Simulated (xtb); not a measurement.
aniline (C$_{6}$H$_{7}$N), singlet, at a GFN2-xTB geometry. Base run: GFN0-xTB in xtb.

The xtb input:
```
$ xtb mol.xyz --gfn 0 --json

# file mol.xyz
14

N      2.26898850    -0.34589154     0.26581677
C      0.91756321    -0.12718200     0.07978234
C      0.32384857     1.05784892     0.51488921
C     -1.03918263     1.24264988     0.39414758
C     -1.83576132     0.25579586    -0.16255361
C     -1.25309513    -0.92291663    -0.59783701
C      0.10910245    -1.11615687    -0.48096117
H      2.68780582    -1.05943881    -0.30846466
H      2.83930297     0.47425910     0.39407885
H      0.94292242     1.83040004     0.94949780
H     -1.48309267     2.16698132     0.73495964
H     -2.90066566     0.40457570    -0.25771264
H     -1.86492136    -1.69850304    -1.03570909
H      0.56087799    -2.03726852    -0.82217146
```

The base run was repeated with changes; each row names its change, and settings that it needs were set with it.

```csv
change,ΔE vs base (kcal/mol),HOMO-LUMO gap (eV)
base,0.000,3.81
etemp = 3000,-0.018,3.81
etemp = 10000,[?],3.81
acc = 30,0.000,3.81
```

Problem. Complete the blanks.

Solution. 
- etemp = 10000, ΔE vs base (kcal/mol): -15.54
